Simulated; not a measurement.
InMe2Cl (C2H6ClIn), relaxed as a singlet with RKS PBE0-D4/def2-SVP, starting from the GFN2-xTB geometry. Force threshold 0.02 eV/Å.

In the def2 sets In takes a core potential; there is no spin–orbit coupling.

Start:

Cartesian coordinates in Å:
```
In 0.151 -0.474 -0.126
C -0.371 -0.307 2.047
H -1.428 -0.072 2.155
H 0.225 0.474 2.515
H -0.155 -1.270 2.507
C 0.180 0.908 -1.889
H 0.921 1.689 -1.730
H -0.800 1.358 -2.026
H 0.447 0.314 -2.761
Cl 0.830 -2.621 -0.692
```

Q: Estimate the energy that the relaxation releases and the steps that it takes.

A: 0.13 eV, in 4 steps; 16 s on 2 threads of Arm Neoverse V1 on a shared host. No frequencies were taken in this run, so the end may be a saddle point.

Q: Does the start keep its bonding and symmetry?

A: By distances, no bond broke or formed. The bond that changes most is In1–C2, from 2.24 to 2.15 Å (atoms count from 1). Point group C2 at the start, C2 at the end, both within 0.05 Å.

Q: Predict the relaxed structure.

A: 
Cartesian coordinates in Å:
```
In 0.137 -0.435 -0.115
C -0.356 -0.295 1.971
H -1.425 -0.059 2.086
H 0.230 0.503 2.449
H -0.140 -1.255 2.460
C 0.173 0.874 -1.819
H 0.921 1.666 -1.664
H -0.810 1.346 -1.957
H 0.434 0.296 -2.715
Cl 0.836 -2.640 -0.698
```
Bond lengths: 2 × C–In 2.15 Å; 1 × Cl–In 2.39 Å; 6 × C–H 1.10 Å.
